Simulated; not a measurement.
A structure relaxed at PBE0-D4/def2-TZVP, charge 0, multiplicity 1:

Cartesian coordinates in Å:
```
F -1.5358 -0.9219 -1.0472
Si -0.9417 -0.0302 0.1162
Cl -1.5543 1.8825 -0.0921
C 0.9755 -0.0735 -0.0734
F 1.4320 -1.3342 0.0221
F 1.3937 0.4165 -1.2461
F 1.5697 0.6389 0.8980
H -1.3391 -0.5782 1.4226
```

Give its formula and SMILES.

CHClF4Si, `F[SiH](Cl)C(F)(F)F`.

Summarise the bond lengths by kind.

1 × F–Si 1.582 Å; 1 × Cl–Si 2.019 Å; 1 × C–Si 1.927 Å; 1 × H–Si 1.471 Å; 3 × C–F 1.338 to 1.344 Å.

Computed with an electronic-structure code.

Wall times of runs on this molecule (8 atoms): PBE0-D4/def2-TZVP relaxation, 44 s; PBE0-D4/def2-TZVP vibrational analysis, 2.7 min. They ran on 4 threads (processor not recorded). The program was a development build.
